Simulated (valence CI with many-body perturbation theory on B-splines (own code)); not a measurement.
The numbers below are computed, except where a source is named.
# No60+: magnetic and hyperfine properties of the levels

Method: relativistic CI+MBPT: six valence electrons over a frozen Dirac-Fock core [Kr], radial functions for each j: 7 s, 7 p, 8 d, 6 f, 4 g, 1 h, with the one-electron correlation potential Σ1, the two-electron term Σ2, the three-electron term Σ3, Breit, model QED; selected CI, second order for the rest, scaled by the run's own slope (own B-spline code, finite nucleus).

No measured spectrum was set against this ion. As an estimate, large intervals hold to a few tenths of a per cent, small ones and those within an open d or f shell to about a per cent. Among the levels kept, up to 680 cm⁻¹ of a level comes from second order outside the variational space, and about a tenth of that is noise between levels of different J, which matters for small intervals. The list stops below the first excitations out of the core. Only levels of the ground parity were solved; by the run's estimate the other parity begins above the list, which can be wrong where configurations are misplaced.

A/g_I is the dipole constant over the nuclear g factor μ/I (μ in nuclear magnetons, uniformly magnetised nucleus), B/Q the quadrupole constant per barn. Both hold the static response of the core; the bare values leave it out. Large factors of s and p1/2 electrons are usually good to 5 to 10 %; those of open d and f shells near neutrality can be off by tens of per cent, and small factors of p3/2, d and f electrons come from cancelling terms and can be off by a factor of two or in sign, in half-filled shells by more. B is blank for J = 1/2, where it vanishes, and for nearly pure S terms. Energies count from the lowest level. Levels with J = 0 are left out.

Levels are named by their leading jj configuration (3d3/2^4 stands for four electrons in 3d with j = 3/2), which in mixed levels can hold well under half, so a name can repeat and another be missing. Letters in brackets count levels of one name in rising energy.

| Level | E (cm⁻¹) | g | A/g_I (MHz) | A/g_I bare | B/Q (MHz/b) | B/Q bare |
| --- | --- | --- | --- | --- | --- | --- |
| (4d3/2^4 4d5/2^2) J=4 | 0 | 1.211 | 34000 | 35800 | 65400 | 62700 |
| (4d3/2^4 4d5/2^2) J=2 | 38380 | 1.223 | 33500 | 35500 | -43400 | -41600 |
| (4d3/2^3 4d5/2^3) J=3 [a] | 741810 | 1.307 | 19200 | 21800 | -5460 | -5620 |
| (4d3/2^3 4d5/2^3) J=4 [a] | 744490 | 1.187 | 35200 | 36700 | 66500 | 64600 |
| (4d3/2^3 4d5/2^3) J=1 [a] | 766190 | 1.207 | 38100 | 40000 | -22300 | -21100 |
| (4d3/2^3 4d5/2^3) J=5 | 785940 | 1.128 | 44700 | 45800 | 39200 | 38100 |
| (4d3/2^3 4d5/2^3) J=6 | 788970 | 1.095 | 51100 | 51900 | -78200 | -76000 |
| (4d3/2^3 4d5/2^3) J=2 [a] | 819210 | 1.009 | 62300 | 62400 | -46700 | -44600 |
| (4d3/2^3 4d5/2^3) J=3 [b] | 828150 | 1.069 | 54600 | 55200 | 595 | -71.8 |
| (4d3/2^3 4d5/2^3) J=1 [b] | 895500 | 1.289 | 14900 | 17100 | 48700 | 46800 |
| (4d3/2^3 4d5/2^3) J=4 [b] | 898990 | 1.051 | 57500 | 58100 | -69900 | -67900 |
| (4d3/2^3 4d5/2^3) J=3 [c] | 903250 | 1.056 | 57000 | 57600 | -80100 | -76900 |
| (4d3/2^3 4d5/2^3) J=2 [b] | 904380 | 1.118 | 46600 | 47700 | 99700 | 96100 |
| (4d3/2^2 4d5/2^4) J=2 [a] | 1510300 | 1.416 | 245 | 3630 | -24400 | -23500 |
| (4d3/2^2 4d5/2^4) J=4 [a] | 1540100 | 1.108 | 47300 | 48200 | 24300 | 24100 |
| (4d3/2^2 4d5/2^4) J=3 [a] | 1550600 | 1.201 | 32700 | 34300 | -19700 | -19000 |
| (4d3/2^2 4d5/2^4) J=5 | 1563700 | 1.086 | 52300 | 53100 | -48500 | -46500 |
| (4d3/2^2 4d5/2^4) J=6 | 1582000 | 1.052 | 56900 | 57400 | -66400 | -63700 |
| (4d3/2^2 4d5/2^4) J=3 [b] | 1595600 | 0.994 | 65100 | 65100 | -2560 | -2420 |
| (4d3/2^2 4d5/2^4) J=1 | 1597000 | 0.977 | 67900 | 67800 | -19700 | -19000 |
| (4d3/2^2 4d5/2^4) J=4 [b] | 1613800 | 1.037 | 60200 | 60600 | 1920 | 1470 |
| (4d3/2^2 4d5/2^4) J=2 [b] | 1618900 | 1.049 | 57800 | 58300 | -46200 | -44700 |
| (4d3/2^2 4d5/2^4) J=2 [c] | 1677500 | 0.912 | 78000 | 77400 | 7830 | 7770 |
| (4d3/2^2 4d5/2^4) J=4 [c] | 1701500 | 1.155 | 40100 | 41400 | -83700 | -80700 |

The run behind this took 21 min (wall time) on one thread of Intel Xeon at 2.3 GHz. The host was shared, so the time is rough.
